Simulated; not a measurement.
A set of 12 reactions (substitution), with CCSD(T)/CBS values in kJ/mol:

| reaction | ΔE |
| --- | --- |
| `[AlH2][O]CCCl` + HCl → `ClCCCl` + `[OH][AlH2]` | -27.8 |
| `C[SiH](C)CO` + `[OH][SnH3]` → `OC[O][SnH3]` + `C[SiH2]C` | 32.2 |
| `C[NH][Al]([NH2])[OH]` + `C=C(O)Cl` → `C=C(Cl)OC` + `[NH2][Al]([NH2])[OH]` | -3.4 |
| `CO[Si](F)(F)F` + `[CH3][SnH]([F])[SH]` → `C[S][SnH]([CH3])[F]` + `O[Si](F)(F)F` | -41.5 |
| `Cl[CH2][AlH][SeH]` + HI → `ClCI` + `[AlH2][SeH]` | 52.2 |
| `[CH3][Sn]([OH])([OH])[OH]` + `CNN` → `CNNC` + `[OH][SnH]([OH])[OH]` | 73.3 |
| `CO[AsH2]` + `N[SiH](N)O` → `CN[SiH](N)O` + `O[AsH2]` | -2.5 |
| `C=C1C=C1C` + `[SH][GeH3]` → `C[S][GeH3]` + `C=C1C=C1` | 39.0 |
| `CCOCC` + `CC[O][Zr]([OH])([OH])[O]CC` → `CC[O][Zr]([OH])([O]CC)[O]CC` + `CCO` | 1.6 |
| `C[CH2][ZnH]` + `B[SiH2]O` → `B[SiH2]OCC` + `[ZnH2]` | 52.7 |
| `N=C(O)CO` + `[NH2][AlH2]` → `N=C(O)[NH][AlH2]` + CH₃OH | -3.3 |
| `CC#CC=S` + `C[S][Ge][SH]` → `C[S][Ge][S]C` + `C#CC=S` | 34.7 |

Isolated molecules relaxed with PBE0-D4/def2-TZVP; ΔE leaves out vibrations. CBS: MP2 limit from def2 TZ/QZ plus the TZ coupled-cluster correction, frozen cores. This one scheme is used for every species. DFT in def2-TZVPP. B3LYP here is the variant with VWN-RPA as its local correlation; programs differ in this. Elements past krypton have def2 core potentials. For As, Ge, I, Se, Sn, Zr outer-core shells are correlated without core-valence functions, which leaves a few kJ/mol of doubt a bond. Scalar relativity is left out up to krypton. One conformer a species, not always the lowest.

Problem. Give the mean, mean absolute and largest difference (level minus CCSD(T)/CBS, kJ/mol) for: PBE-D4, r2SCAN-D4, PBE0-D4, B3LYP-D4, ωB97X-V, B2PLYP, CCSD/def2-TZVPP, CCSD(T)/def2-TZVPP, HF/def2-QZVPP, MP2/def2-QZVPP, SCS-MP2/def2-QZVPP, HF/CBS(def2), MP2/CBS(def2), CCSD/CBS(def2). (Best estimate.)

Solution. Computed: 
| level | mean | mean absolute | largest |
| --- | --- | --- | --- |
| PBE-D4 | -0.1 | 3.2 | 9.4 |
| r2SCAN-D4 | 0.4 | 4.0 | 10.3 |
| PBE0-D4 | 0.3 | 4.6 | 10.7 |
| B3LYP-D4 | -0.4 | 5.0 | -11.3 |
| ωB97X-V | -0.2 | 4.9 | -12.3 |
| B2PLYP | 0.6 | 3.4 | 8.6 |
| CCSD/def2-TZVPP | 1.0 | 3.9 | 7.6 |
| CCSD(T)/def2-TZVPP | 0.5 | 2.9 | 5.0 |
| HF/def2-QZVPP | -0.9 | 10.6 | -25.5 |
| MP2/def2-QZVPP | 0.5 | 2.8 | 8.3 |
| SCS-MP2/def2-QZVPP | -0.4 | 1.2 | -4.8 |
| HF/CBS(def2) | -0.9 | 10.6 | -25.5 |
| MP2/CBS(def2) | 0.3 | 3.6 | 10.3 |
| CCSD/CBS(def2) | 0.5 | 1.3 | 2.7 |

The largest T1 diagnostic in the set is 0.016, for `C#CC=S` (customary mark 0.02).

CCSD(T)/CBS is a level of theory with its own doubt, and the functionals carry their triple-zeta basis error, so these figures describe this set and don't rank the functionals.

Wall-clock times of runs on species here (2 to 27 atoms): PBE-D4/def2-TZVPP single point (48 runs), 0.25 to 18 s each on 2 to 11 threads, plus one NVIDIA H100 GPU for 4 of the runs; r2SCAN-D4/def2-TZVPP single point (48 runs), 0.6 to 16 s each on 2 to 11 threads, plus one NVIDIA H100 GPU for 4 of the runs; PBE0-D4/def2-TZVP relaxation (48 runs), 0.65 s to 4.4 min each on 2 to 11 threads, plus one NVIDIA H100 GPU for 5 of the runs; PBE0-D4/def2-TZVP vibrational analysis (36 runs), 1.5 s to 6.7 min each on 2 to 4 threads, plus one NVIDIA H100 GPU for 2 of the runs. They ran on various AMD EPYC, Arm Neoverse and Intel Xeon processors (where recorded). Some hosts and some GPUs were shared, so the times are rough. The program was a development build.
